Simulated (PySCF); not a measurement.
Stepwise substitution at one centre (Sn NH2-C2H5). Gas-phase values, no solvent. One relaxed conformer stands for each flexible species; it need not be the lowest. Strings in code marks are SMILES.

Method: r2SCAN-D4/def2-TZVP // r2SCAN-D4/def2-SVP run with PySCF. All candidates: neutral, multiplicity 1. Excitations are Tamm–Dancoff values on a coarser integration grid. The basis has no diffuse functions, so Rydberg states are missing or too high.

```yaml
HOMO–LUMO gap: 6.34 eV
HOMO: -6.08 eV
S1 excitation (TDA): 6.48 eV
```

Question: Identify which member has these values.
(A) `C[CH2][Sn]([NH2])([NH2])[CH2]C`
(B) `C[CH2][Sn]([CH2]C)([CH2]C)[CH2]C`
(C) `C[CH2][Sn]([NH2])([NH2])[NH2]`

Answer: B, `C[CH2][Sn]([CH2]C)([CH2]C)[CH2]C`. The others give `C[CH2][Sn]([NH2])([NH2])[CH2]C`: 5.32 eV, -5.71 eV, 5.55 eV; `C[CH2][Sn]([NH2])([NH2])[NH2]`: 5.17 eV, -5.85 eV, 5.38 eV
